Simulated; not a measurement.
All-electron atom: Fr I in [Rn] 7s1 (the NIST ground configuration).

All-electron calculation, scalar-relativistic Kohn-Sham, PBE, spin-polarised, spherical densities, finite nucleus; open shells are filled with parallel spins first (spin-orbit coupling, left out, can overturn this in heavy ions); Fermi nuclear charge, rms radius 5.6951 fm. Program: a radial shooting solver on a logarithmic mesh with Libxc functionals.

Energy parts (eV):
total: -659832.71
kinetic: 758988.69
electron-nucleus: -1656840.96
Hartree: 249659.04
exchange-correlation: -11639.48

Orbitals (lengths in bohr, moments of r in powers of bohr; r(max) is where P^2 peaks; r(90%) holds 90 % of the orbital's charge):
orbital,occ.,eigenvalue (eV),<r^4>,r(90%),r(max),<r^2>
1s up,1,-101308.7,2.625e-07,0.0273,0.008955,0.0003057
1s down,1,-101308.7,2.625e-07,0.0273,0.008955,0.0003057
2s up,1,-18535.38,0.00003691,0.0970,0.05254,0.004600
2s down,1,-18535.37,0.00003691,0.0970,0.05254,0.004600
2p up,3,-15675.99,0.00003194,0.0934,0.04426,0.004005
2p down,3,-15675.99,0.00003194,0.0934,0.04426,0.004005
3s up,1,-4572.345,0.001310,0.236,0.1483,0.02949
3s down,1,-4572.344,0.001310,0.236,0.1483,0.02949
3p up,3,-3766.005,0.001506,0.245,0.1497,0.03102
3p down,3,-3766.003,0.001506,0.245,0.1497,0.03102
3d up,5,-3003.863,0.001158,0.230,0.1221,0.02575
3d down,5,-3003.862,0.001158,0.230,0.1221,0.02575
4s up,1,-1106.139,0.02746,0.501,0.3317,0.1384
4s down,1,-1106.137,0.02746,0.501,0.3317,0.1384
4p up,3,-842.0798,0.03737,0.542,0.3519,0.1597
4p down,3,-842.0769,0.03737,0.542,0.3519,0.1597
4d up,5,-555.3772,0.04835,0.580,0.3561,0.1764
4d down,5,-555.3739,0.04835,0.580,0.3561,0.1764
4f up,7,-244.1685,0.06421,0.622,0.3143,0.1863
4f down,7,-244.1651,0.06421,0.622,0.3143,0.1863
5s up,1,-221.4953,0.5596,1.06,0.7041,0.6290
5s down,1,-221.4899,0.5596,1.06,0.7041,0.6290
5p up,3,-143.5250,0.9431,1.21,0.7826,0.8069
5p down,3,-143.5173,0.9429,1.21,0.7826,0.8069
5d up,5,-57.5987,2.343,1.52,0.9070,1.221
5d down,5,-57.5845,2.342,1.52,0.9070,1.221
6s up,1,-28.3903,18.02,2.53,1.580,3.492
6s down,1,-28.3553,17.86,2.53,1.580,3.482
6p up,3,-12.2221,54.26,3.33,1.939,5.845
6p down,3,-12.1165,52.19,3.30,1.936,5.757
7s up,1,-2.3538,1831,8.09,4.604,33.83

The highest occupied level is 7s up at -2.354 eV. Spin moment in Bohr magnetons: 1. The density falls to 0.001 e/bohr^3 at r = 4.91 bohr. The spin density at the nucleus is 52.06 e/bohr^3 (1s 0.18, 2s 0.04, 3s 0.01, 4s -0.01, 5s -0.03, 6s -1.13, 7s 53.00). The electron density at the nucleus is 4.459e+06 e/bohr^3 (large components only).

The run behind this needed 1.9 s on one thread (processor not recorded).
